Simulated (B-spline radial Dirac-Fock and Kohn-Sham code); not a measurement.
# Rf⁸⁸⁺: scattering cross sections and density moments

System: Rf⁸⁸⁺, configuration [Ne] 3s2 3p4 (predicted ground configuration).

The run's input, task.json:

```json
{"items": [{
  "Z": 104,
  "q": 88,
  "cfg": [[1, 0, 2], [2, 0, 2], [2, 1, 6], [3, 0, 2], [3, 1, 4]],
  "A": 267,
  "rrms": 5.9532,
  "do": ["scatter"],
  "s": [0.0, 0.05, 0.07, 0.08, 0.1, 0.12, 0.15, 0.19, 0.24, 0.3, 0.37, 0.46, 0.57, 0.7, 0.87, 1.08, 1.34, 1.67, 2.07, 2.57, 3.19, 3.96, 4.92],
  "pz": [0, 0.1, 0.2, 0.3, 0.4, 0.5, 0.6, 0.8, 1.0, 1.2, 1.4, 1.6, 1.8, 2.0, 2.5, 3.0, 4.0, 5.0, 7.0, 10.0, 15.0, 20.0, 30.0, 40.0, 60.0, 100.0],
  "hv_scatter": [5000, 8047.8, 10000, 17479.3, 20000, 30000, 100000, 200000]
}]}
```

Command: `python xray_run.py task.json out`

Calculated with a radial B-spline solver, using configuration-average Dirac-Fock orbitals.

```
Sum of ⟨r⟩                          : 1.081 bohr
Sum of ⟨r²⟩                         : 0.1160 bohr²
Sum of ⟨1/r⟩                        : 664.82 per bohr
Langevin diamagnetic susceptibility : -0.0918 × 10⁻⁶ cm³/mol
Lamb shielding (α²/3)Σ⟨1/r⟩         : 11800 ppm
```

Coherent scattering is the Thomson cross section weighted by f₀², without anomalous dispersion; incoherent scattering is Klein-Nishina weighted by S. The Lamb formula is the non-relativistic shielding expression. Electron correlation is left out. A dash stands where the photon energy is too low for the impulse approximation behind that column.

```csv
hν (keV),coherent (b),incoherent (b),incoherent per electron (b)
5,168.8,–,–
8.0478,166.6,–,–
10,164.6,–,–
17.4793,153.9,–,–
20,149.5,–,–
30,129.8,–,–
100,46.03,3.745,0.234
200,17.80,4.411,0.276
```
